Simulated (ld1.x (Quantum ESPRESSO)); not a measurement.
**LDA (PZ) RRKJ dataset for plutonium (Pu), scalar-relativistic all-electron reference.**

The input file (ld1.x (Quantum ESPRESSO) 7.5):

```
&input
   title='Pu', zed=94., rel=1, dft='PZ', iswitch=3,
   config='[Rn] 5f6 6d0 7s1.5 7p0.5',
   nld=4, rlderiv=4.00, eminld=-6.0, emaxld=5.0, deld=0.02
 /
 &inputp
   pseudotype=2, tm=.false., lloc=-1, rcloc=3.10,
   nlcc=.true., new_core_ps=.true., rcore=1.05,
   file_pseudopw='Pu.UPF', file_wfcaegen='ae.wfc', file_wfcncgen='nc.wfc', file_beta='beta', file_chi='chi'
 /
4
6S  1  0   2.00   0.00  1.75  1.75  0.0
6P  2  1   6.00   0.00  2.15  2.15  0.0
6D  3  2   0.00   0.00  3.70  3.70  0.0
5F  4  3   6.00   0.00  1.20  1.20  0.0
 &test
   configts(1)='5f6 6s2 6p6 6d0 7s1.5 7p0.5'
 /
```

Command:

```bash
ld1.x < Pu.in > Pu.out
```

Resulting log (shortened: banner, matrices, multipoles, cross overlaps and the repeated all-electron block are left out):

```
[... start of the log left out ...]
     s(5P/5P) =  1.000000  <r> =   0.7207  <r2> =    0.5830  r(max) =   0.6748
     s(4D/4D) =  1.000000  <r> =   0.3464  <r2> =    0.1380  r(max) =   0.3188
     s(6S/6S) =  1.000000  <r> =   1.4146  <r2> =    2.2377  r(max) =   1.2927
     s(5D/5D) =  1.000000  <r> =   0.8434  <r2> =    0.8082  r(max) =   0.7647
     s(4F/4F) =  1.000000  <r> =   0.3405  <r2> =    0.1354  r(max) =   0.2744
     s(6P/6P) =  1.000000  <r> =   1.7772  <r2> =    3.5668  r(max) =   1.5593
     s(5F/5F) =  1.000000  <r> =   1.4334  <r2> =    2.6717  r(max) =   0.9942
     s(6D/6D) =  1.000000  <r> =   3.4819  <r2> =   14.8574  r(max) =   2.4454
     s(7S/7S) =  1.000000  <r> =   4.0199  <r2> =   18.3254  r(max) =   3.3845
     s(7P/7P) =  1.000000  <r> =   6.1368  <r2> =   43.2027  r(max) =   5.0491

     ------------------------ End of All-electron run ------------------------

     --------------------- Generating NC pseudopotential ---------------------

      Generating local potential from pseudized AE potential:
      Matching radius rcloc =   3.1000

      Local pseudo, rcloc= 3.101 Estimated cut-off energy=     2.57 Ry

      Computing core charge for nlcc:

       r > 1.06 : true rho core
      Core charge pseudized with two Bessel functions
      Integrated core pseudo-charge :  30.52

      Wfc   6S  rcut= 1.745  Estimated cut-off energy=       42.92 Ry
     l=   0 Node at 0.53216867
      This function has    1 nodes for 0 < r <    1.745

 %%%%%%%%%%%%%%%%%%%%%%%%%%%%%%%%%%%%%%%%%%%%%%%%%%%%%%%%%%%%%%%%%%%%%%%%%%%%%%
     Error in routine compute_phi (1):
     phi has nodes before r_c
 %%%%%%%%%%%%%%%%%%%%%%%%%%%%%%%%%%%%%%%%%%%%%%%%%%%%%%%%%%%%%%%%%%%%%%%%%%%%%%

     stopping ...
```

The run stopped because the RRKJ expansion in Bessel functions gave a pseudo-wave with a node inside its radius.

The run took about 0.27 s on one core of a shared server CPU.
